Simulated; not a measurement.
Ds, 110 electrons, occupied as [Hg] 5f14 6p5 6d9 7s1 6f1 (a chosen configuration; the ground configuration is not known).

All-electron calculation, Dirac Kohn-Sham, LDA (Slater exchange, Perdew-Wang correlation), spin-unpolarised, spherical densities, finite nucleus; open shells fill j = l - 1/2 first; Fermi nuclear charge, rms radius 6.05 fm (estimated from 0.836 A^(1/3) + 0.57 fm). Program: a radial shooting solver on a logarithmic mesh with Libxc functionals.

Energy parts (eV):
part                       energy
total                 -1225559.46
kinetic                1713307.57
electron-nucleus      -3360407.50
Hartree                 439373.02
exchange-correlation    -17832.55

Orbitals (lengths in bohr, moments of r in powers of bohr; r(max) is where P^2 peaks):
| orbital | occ. | eigenvalue (eV) | <r^4> | <r^2> | <r> | r(max) |
|---|---|---|---|---|---|---|
| 1s1/2 | 2 | -182073.7 | 7.035e-08 | 0.0001505 | 0.01018 | 0.005550 |
| 2s1/2 | 2 | -36665.60 | 8.544e-06 | 0.002144 | 0.04174 | 0.03591 |
| 2p1/2 | 2 | -35718.55 | 4.487e-06 | 0.001389 | 0.03254 | 0.02368 |
| 2p3/2 | 4 | -25944.78 | 0.00001274 | 0.002538 | 0.04557 | 0.03534 |
| 3s1/2 | 2 | -9772.186 | 0.0003070 | 0.01413 | 0.1103 | 0.1031 |
| 3p1/2 | 2 | -9305.264 | 0.0002481 | 0.01235 | 0.1021 | 0.09386 |
| 3p3/2 | 4 | -6952.980 | 0.0005263 | 0.01832 | 0.1253 | 0.1165 |
| 3d3/2 | 4 | -6212.028 | 0.0003177 | 0.01343 | 0.1069 | 0.08816 |
| 3d5/2 | 6 | -5800.276 | 0.0003853 | 0.01495 | 0.1133 | 0.09375 |
| 4s1/2 | 2 | -2761.076 | 0.005798 | 0.06364 | 0.2370 | 0.2283 |
| 4p1/2 | 2 | -2533.143 | 0.005595 | 0.06179 | 0.2324 | 0.2225 |
| 4p3/2 | 4 | -1868.009 | 0.01071 | 0.08611 | 0.2752 | 0.2642 |
| 4d3/2 | 4 | -1510.127 | 0.01022 | 0.08199 | 0.2668 | 0.2502 |
| 4d5/2 | 6 | -1400.535 | 0.01197 | 0.08897 | 0.2783 | 0.2610 |
| 4f5/2 | 6 | -929.8466 | 0.009965 | 0.07674 | 0.2577 | 0.2137 |
| 4f7/2 | 8 | -897.8509 | 0.01073 | 0.07982 | 0.2631 | 0.2183 |
| 5s1/2 | 2 | -705.0840 | 0.08537 | 0.2478 | 0.4704 | 0.4559 |
| 5p1/2 | 2 | -604.0640 | 0.09374 | 0.2578 | 0.4787 | 0.4604 |
| 5p3/2 | 4 | -415.7876 | 0.1800 | 0.3572 | 0.5640 | 0.5397 |
| 5d3/2 | 4 | -267.9988 | 0.2441 | 0.4075 | 0.5994 | 0.5596 |
| 5d5/2 | 6 | -241.0673 | 0.2898 | 0.4437 | 0.6257 | 0.5825 |
| 6s1/2 | 2 | -127.7935 | 1.584 | 1.061 | 0.9756 | 0.9133 |
| 6p1/2 | 2 | -92.4850 | 2.171 | 1.227 | 1.047 | 0.9622 |
| 5f5/2 | 6 | -68.6442 | 0.7117 | 0.6452 | 0.7432 | 0.6349 |
| 5f7/2 | 8 | -63.2539 | 0.7911 | 0.6782 | 0.7617 | 0.6480 |
| 6p3/2 | 3 | -55.2480 | 5.066 | 1.856 | 1.286 | 1.160 |
| 6d3/2 | 4 | -16.1280 | 20.54 | 3.468 | 1.732 | 1.418 |
| 7s1/2 | 1 | -15.2352 | 69.47 | 6.802 | 2.461 | 2.149 |
| 6d5/2 | 5 | -13.3606 | 28.42 | 4.045 | 1.866 | 1.508 |
| 7p1/2 | 0 | -8.3310 | 164.5 | 10.20 | 2.998 | 2.537 |
| 7p3/2 | 0 | -5.1096 | 463.8 | 16.96 | 3.859 | 3.254 |
| 7d3/2 | 0 | -1.0857 | 25920 | 124.2 | 10.30 | 8.687 |
| 7d5/2 | 0 | -1.0457 | 30590 | 137.3 | 10.90 | 9.455 |
| 6f5/2 | 1 | -0.4388 | 149700 | 331.1 | 17.43 | 16.26 |
| 6f7/2 | 0 | -0.4388 | 149700 | 331.1 | 17.43 | 16.26 |

The highest occupied level is 6f5/2 at -0.439 eV. The configuration is held as typed, so some empty levels lie below it. The electron density at the nucleus is 2.903e+07 e/bohr^3. Summed over all electrons, <r^2> = 401.0 bohr^2, which gives a Langevin (diamagnetic) susceptibility term of -318 x 10^-6 cm^3/mol.

Timing: the run behind this took 0.23 s of wall time on one thread (processor not recorded).
